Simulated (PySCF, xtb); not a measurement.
Zn(NH2)(SMe) (CH5NSZn), SMILES C[S][Zn][NH2].

xtb with GFN2-xTB at its own geometry gives an orbital gap of 2.71 eV and a dipole moment of 4.11 D.

The structure is a stationary point at ωB97X-D3(BJ)/def2-SVP. The structure was generated by enumeration; whether it is a known compound was not checked. Other conformers were not sampled.

Task: What does M06-2X/def2-TZVP in PySCF give? (The exact figures need the calculation; the answer reports its results.)

Result: gap 7.79 eV (levels -7.80 and -0.01 eV), dipole 2.22 D.
